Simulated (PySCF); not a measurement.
Cartesian coordinates in Å; atom numbers follow the order of the lines, from 1:
```xyz
13

Ge   -0.3579    0.4880   -0.4070
C    -0.6906    0.7253    1.4664
C    -1.5188   -0.1012    2.1114
H    -0.1925    1.5417    2.0015
H    -2.0278   -0.9205    1.5931
H    -1.7246    0.0102    3.1816
C     1.4145    0.1625   -1.0623
C     1.6848   -0.9546   -1.7431
H     2.2011    0.9008   -0.8702
H     0.9098   -1.7011   -1.9449
H     2.6879   -1.1658   -2.1285
F    -1.0326    1.8360   -1.2731
F    -1.3227   -0.8734   -0.9025
```

Geometry: PBE0-D3(BJ)/def2-SVP; GIAO absolute shieldings from PySCF 2.14.0 with density-fitted response routines, gas phase, non-relativistic, averaged over equivalent atoms.

At PBE/pcSseg-1 (pcSseg-2 on Ge) (195 basis functions, 35 s wall time on 1 thread of an Arm Neoverse V1, shared host):
```csv
atoms,σ (ppm)
Ge1,1253.8
C3/C8,34.8
C2/C7,43.0
H5/H6/H10/H11,24.63
H4/H9,24.87
F12/F13,331.2
```

Q: Estimate the result of repeating the calculation with B3LYP/pcSseg-1 (pcSseg-2 on Ge).

A: 
```
        atoms  σ at B3LYP/pcSseg-1 (pcSseg-2 on Ge)  change
          Ge1                                1292.5   +38.7
        C3/C8                                  31.7    -3.1
        C2/C7                                  41.8    -1.2
H5/H6/H10/H11                                 24.86   +0.23
        H4/H9                                 25.19   +0.32
      F12/F13                                 347.9   +16.7
```

The largest change is at Ge1 (germanium bonded to 2 C, 2 F). Cost: 195 basis functions, 24 s wall time on 1 thread of an Arm Neoverse V1, shared host.

Relativistic effects, spin–orbit coupling among them, are left out; they matter for Ge and for the light atoms bonded to it. The averaged F atoms aren't alike in the static structure (σ from 304 to 358 ppm); the average presumes fast exchange among these sites.
